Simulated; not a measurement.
Born–Oppenheimer molecular dynamics of Cl2H4O2Zr (9 atoms, charge 0, multiplicity 1). It starts at the highest image of a converged band. Of that band: Beside the main top the profile has a ripple of under 15 meV (maxima at images 2, 5), which may be a very shallow well or noise. A vibrational analysis at the climbing image gives one clearly imaginary mode, 862i cm⁻¹: a first-order saddle point.

These are results of RKS PBE-D4/def2-SVP, not measurements.

| Property | Result |
| --- | --- |
| ensemble | NVE (velocity Verlet) |
| time step | 0.5 fs |
| steps asked | 200 |
| starting velocities drawn for | 300 K |
| seed | 5555 |

First frame:

```xyz
9
Properties=species:S:1:pos:R:3
Zr 0.039 0.063 0.078
O -0.489 0.740 2.083
H -0.783 1.663 2.212
Cl 1.758 0.255 -1.543
Cl -1.536 1.611 -0.810
O -0.540 -1.745 0.074
H -0.869 -2.612 -0.205
H 1.553 0.305 1.403
H 0.719 0.632 1.980
```

(1) How far do the bonds stretch over the last three quarters of this one trajectory? (Pairs bonded in most of those frames.)

Answers

(1) 
| bond | mean (Å) | spread (Å) | shortest | longest |
| --- | --- | --- | --- | --- |
| Zr1–O2 | 2.413 | 0.075 | 2.28 | 2.50 |
| Zr1–Cl4 | 2.379 | 0.033 | 2.31 | 2.42 |
| Zr1–Cl5 | 2.409 | 0.030 | 2.35 | 2.44 |
| Zr1–O6 | 1.912 | 0.008 | 1.89 | 1.92 |
| Zr1–H8 | 1.884 | 0.033 | 1.83 | 1.95 |
| O2–H3 | 0.981 | 0.019 | 0.95 | 1.01 |
| O2–H9 | 0.988 | 0.042 | 0.92 | 1.07 |
| O6–H7 | 0.970 | 0.010 | 0.95 | 0.99 |

Pairs bonded in part of these frames only: Zr1–H9 15 %.

Mean temperature of the second half: 324 K. The conserved energy stayed within 0.21 meV per atom of its start (net change -0.14 meV per atom), so the integration is sound. A run of 0.1 ps of so small a system gives no equilibrium averages. The orbitals stay closed-shell, which can raise the energy where a bond breaks towards radicals; this wasn't checked here.

The run took 5 min on 4 threads of Arm Neoverse V1, on a shared host, peak memory 0.18 GiB.
